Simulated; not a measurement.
Lr2+, configuration [Rn] 5f14 7s1 (the NIST ground configuration).

All-electron calculation, non-relativistic Kohn-Sham, exchange-only PBE, spin-polarised, spherical densities, point nucleus; open shells are filled with parallel spins first (spin-orbit coupling, left out, can overturn this in heavy ions); relativity is left out, which matters for an element this heavy. Program: a radial shooting solver on a logarithmic mesh with Libxc functionals.

Energy parts (eV):
part                   energy
total              -913096.73
kinetic             913096.73
electron-nucleus  -2165928.90
Hartree             353827.35
exchange            -14091.91

Orbitals (lengths in bohr, moments of r in powers of bohr; <r^-3> diverges for s and p1/2; r(max) is where P^2 peaks):
orbital  occ.  eigenvalue (eV)  <r^-3>    r(max)       <r^4>      <r>
1s up       1        -127025.3       -  0.009745   2.078e-07  0.01467
1s down     1        -127025.3       -  0.009745   2.078e-07  0.01467
2s up       1        -22546.91       -   0.05256  0.00003191  0.06114
2s down     1        -22546.91       -   0.05256  0.00003191  0.06114
2p up       3        -21898.68   40040   0.04062  0.00001965  0.05148
2p down     3        -21898.68   40040   0.04062  0.00001965  0.05148
3s up       1        -5898.949       -    0.1411   0.0009905   0.1509
3s down     1        -5898.947       -    0.1411   0.0009905   0.1509
3p up       3        -5573.606    9289    0.1318   0.0008491   0.1427
3p down     3        -5573.604    9289    0.1318   0.0008491   0.1427
3d up       5        -4965.555    1712    0.1022   0.0005287   0.1230
3d down     5        -4965.552    1712    0.1022   0.0005287   0.1230
4s up       1        -1581.052       -    0.3032     0.01761   0.3156
4s down     1        -1581.046       -    0.3032     0.01761   0.3156
4p up       3        -1424.721    2536    0.2989     0.01768   0.3132
4p down     3        -1424.714    2536    0.2989     0.01768   0.3132
4d up       5        -1131.567   436.0    0.2850     0.01729   0.3057
4d down     5        -1131.560   436.0    0.2850     0.01729   0.3057
4f up       7        -720.4206   119.5    0.2365     0.01509   0.2858
4f down     7        -720.4153   119.5    0.2365     0.01509   0.2858
5s up       1        -357.9785       -    0.6052      0.2783   0.6328
5s down     1        -357.9686       -    0.6052      0.2782   0.6328
5p up       3        -293.0675   661.4    0.6181      0.3246   0.6532
5p down     3        -293.0565   661.4    0.6181      0.3245   0.6532
5d up       5        -177.0765   97.88    0.6484      0.4798   0.7071
5d down     5        -177.0614   97.89    0.6484      0.4797   0.7070
5f up       7         -37.5068   16.29    0.7355       2.002   0.9217
5f down     7         -37.4686   16.31    0.7354       1.978   0.9207
6s up       1         -59.5057       -     1.299       7.742    1.438
6s down     1         -59.3987       -     1.298       7.652    1.436
6p up       3         -41.5743   94.71     1.417       12.96    1.614
6p down     3         -41.4031   95.51     1.416       12.62    1.607
7s up       1         -15.2298       -     3.243       285.5    3.571

The highest occupied level is 7s up at -15.230 eV. Spin moment in Bohr magnetons: 1. The spin density at the nucleus is 17.09 e/bohr^3 (1s 0.03, 2s 0.01, 3s 0.01, 4s 0.00, 5s 0.00, 6s -0.40, 7s 17.44). Summed over all electrons, <r^2> = 63.61 bohr^2, which gives a Langevin (diamagnetic) susceptibility term of -50.4 x 10^-6 cm^3/mol.

Timing: the run behind this took 0.39 s of wall time on one thread (processor not recorded).
